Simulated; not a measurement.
The neptunium ion Np3+, configuration [Rn] 5f4. Method: scalar-relativistic Kohn-Sham, exchange-only PBE, spin-polarised, spherical densities, finite nucleus; open shells are filled with parallel spins first (spin-orbit coupling, left out, can overturn this in heavy ions); Fermi nuclear charge, rms radius 5.7436 fm; computed with a radial shooting solver on a logarithmic mesh with Libxc functionals.

Local quantities along the radius. ELF = 1/(1 + alpha^2) is the electron localisation function; alpha = (tau - tau_W)/tau_unif compares the Pauli kinetic energy density with that of the uniform gas (summed over spins). tau is taken from the large components.

r (bohr)     ELF    alpha
0.0005381  1.000  0.01677
0.0007234  1.000  0.01836
0.0009649  1.000  0.02055
0.001297   0.999  0.02383
0.001744   0.999  0.02877
0.002345   0.999  0.03661
0.003128   0.998  0.04933
0.004205   0.995  0.07282
0.005653   0.986   0.1194
0.007601   0.953   0.2210
0.01014    0.833   0.4477
0.01363    0.538   0.9272
0.01832    0.339    1.397
0.02444    0.438    1.133
0.03286    0.683   0.6819
0.04418    0.731   0.6072
0.0594     0.489    1.023
0.07922    0.365    1.319
0.1065     0.638   0.7532
0.1432     0.647   0.7378
0.1925     0.311    1.490
0.2568     0.576   0.8584
0.3452     0.697   0.6601
0.4642     0.354    1.351
0.6241     0.503   0.9934
0.8323     0.614   0.7934
1.119      0.394    1.240
1.505      0.542   0.9196
2.007      0.597   0.8223
2.698      0.261    1.683
3.627      0.018    7.367
4.877      0.000    67.59

On this mesh the ELF has minima near r = 0.018, 0.079, 0.19, 0.54, 1.1 bohr, which separate the shells, and maxima near 0.038 (0.74), 0.12 (0.71), 0.30 (0.71), 0.72 (0.64), 1.7 (0.62).

The calculation behind this needed 0.41 s of wall time on one thread of Arm Neoverse N1. The host was shared, so the time is rough.
